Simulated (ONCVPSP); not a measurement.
## W: ONCV pseudisation with PBE, scalar-relativistic reference atom.

ONCVPSP 4.0.1 input, shortened (lines: element, Z, core and valence counts, functional; n l f; lmax; l rc ep ncon nbas qcut; lloc lpopt rc5 dvloc0; l nproj debl; icmod fcfact rcfact), PBE, scalar-relativistic:

```
  W 74.00   11    3        4      upf
    1    0    2.00
    2    0    2.00
    2    1    6.00
    3    0    2.00
    3    1    6.00
    3    2   10.00
    4    0    2.00
    4    1    6.00
    4    2   10.00
    4    3   14.00
    5    0    2.00
    5    1    6.00
    5    2    4.00
    6    0    1.75
    2
    0    2.60    0.00    4    8    2.60
    1    1.95    0.00    4    7    7.90
    2    2.35    0.00    4    8    6.00
    1    5    1.95    0.00
    0    2    1.40
    1    0    3.60
    2    2    2.00
    0    0.00    0.00
```

All-electron outer shells of the reference configuration (PBE, scalar-relativistic, ld1.x):

```tsv
shell	level (eV)	outermost node (bohr)	outermost maximum (bohr)
5p	-44.97	0.57	1.09
4f	-34.96	–	0.43
6s	-7.26	1.28	2.64
5d	-6.19	0.63	1.49
```

Problem. Estimate the cutoffs (Ha) at which the residual kinetic energy of the hardest occupied pseudo-wave falls to 1 and 0.1 mHa per electron.

Solution. 13 Ha and 18 Ha.

Problem. Does the potential have ghost states?

Solution. No bound ghost flagged; no localised positive-energy state flagged.

Its largest configuration-test error is +0.6 meV (5p6 5d4 6s2). 3 of 4 tests not solved or not reliable.

The ONCVPSP run behind this took 4.1 s (wall time) on one thread (processor not recorded).
